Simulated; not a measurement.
The numbers below are computed, except where a source is named.
Polarisability of the astatine ion At7+, [Xe] 4f14 5d10, at imaginary frequency. Code: a radial shooting solver on a logarithmic mesh with Libxc functionals. Model: non-relativistic Kohn-Sham, exchange-only LDA, spin-unpolarised, spherical densities, point nucleus; relativity is left out, which matters for an element this heavy. Response by self-consistent Sternheimer equations with the Hartree and adiabatic exchange-only LDA kernel.

w (hartree),alpha1(iw) (bohr^3),alpha2(iw) (bohr^5)
0.00266,1.740,2.776
0.0143,1.740,2.776
0.0360,1.739,2.775
0.0697,1.739,2.774
0.118,1.736,2.769
0.186,1.732,2.759
0.280,1.722,2.737
0.413,1.701,2.694
0.605,1.660,2.610
0.892,1.578,2.457
1.35,1.417,2.195
2.12,1.132,1.791
3.59,0.7209,1.229
6.94,0.3179,0.5819
17.5,0.08518,0.1327

Static values: alpha1 = 1.740 bohr^3 (0.2578 angstrom^3; uncoupled 2.652), alpha2 = 2.776 bohr^5, alpha3 = 6.890 bohr^7. C6 = 6.906, C8 = 55.60, triple-dipole C9 = 8.664 atomic units. One-pole (London) frequency 4 C6 / (3 alpha1^2) = 3.043 hartree, against 4.533 for minus the highest occupied eigenvalue. The dipole shielding factor is 0.918, as the force sum rule N/Z = 0.918 demands.

The calculation behind this needed 0.65 s on one thread (processor not recorded).
